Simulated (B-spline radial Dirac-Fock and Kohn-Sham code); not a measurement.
# Energy-loss ionisation edge N3 (4p3/2) of Ra

System: atomic radium, [Rn] 7s2. Level of theory: the first Born approximation with generalised oscillator strengths from a Dirac-Hartree-Slater potential (longitudinal and transverse terms; continuum final states only, so no white lines or fine structure); a radial atomic solver. The edge is taken at 879.0 eV (tabulated value).

Edge shape dσ/dE in barn per eV:

```csv
E − edge (eV),"80 kV, 10 mrad","80 kV, 50 mrad","100 kV, 20 mrad"
1,3.17,11.8,6.28
3,2.66,8.22,4.85
6,2.51,7.68,4.56
10,2.46,7.54,4.47
15,2.42,7.46,4.42
20,2.39,7.37,4.36
30,2.29,7.18,4.22
40,2.21,7.02,4.10
50,2.15,6.89,4.00
65,2.05,6.71,3.86
80,1.96,6.54,3.71
100,1.84,6.33,3.53
125,1.70,6.07,3.32
150,1.58,5.81,3.12
200,1.36,5.28,2.76
250,1.17,4.77,2.44
300,1.01,4.29,2.16
```

For the first setting the maximum lies 1 eV above the edge. The intensity 300 eV above the edge is 32 % of the maximum.

Values without a named source are computed, but for edge energies of neutral atoms, which are taken from tables.
